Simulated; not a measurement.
Problem. These are the eigenvalues of the occupied orbitals of an atom or ion with whole-number occupations (eV). All-electron calculation, non-relativistic Kohn-Sham, BLYP, spin-polarised, spherical densities, point nucleus. Program: a radial shooting solver on a logarithmic mesh with Libxc functionals.

| orbital | eigenvalue |
|---|---|
| 1s up | -87312.08 |
| 1s down | -87312.03 |
| 2s up | -14924.63 |
| 2s down | -14924.61 |
| 2p up | -14402.90 |
| 2p down | -14402.86 |
| 3s up | -3673.667 |
| 3s down | -3673.634 |
| 3p up | -3422.457 |
| 3p down | -3422.416 |
| 3d up | -2953.143 |
| 3d down | -2953.105 |
| 4s up | -893.4535 |
| 4s down | -893.3903 |
| 4p up | -780.8303 |
| 4p down | -780.7623 |
| 4d up | -571.9168 |
| 4d down | -571.8452 |
| 4f up | -285.8315 |
| 4f down | -285.7564 |
| 5s up | -202.5160 |
| 5s down | -202.3389 |
| 5p up | -162.0785 |
| 5p down | -161.8896 |
| 5d up | -93.8175 |
| 5d down | -93.5154 |
| 6s up | -55.3753 |
| 6s down | -53.8486 |
| 6p up | -44.4917 |

Which element is it, and in what charge state? The configuration may be excited. Open shells, if any, are filled with parallel spins first.

Solution. Z = 86, radon, charge +4: Rn4+ in [Hg] 6p2. The list shows which subshells hold electrons but not how many an open one holds; the 1s level, -3208.7 hartree, gives Z - s = 80.1 by -(Z - s)^2/2, which with screening narrows Z to a few neighbours, and the depths of the outer levels then fix element, charge and occupations together.

The run behind this took 0.24 s on one thread (processor not recorded).
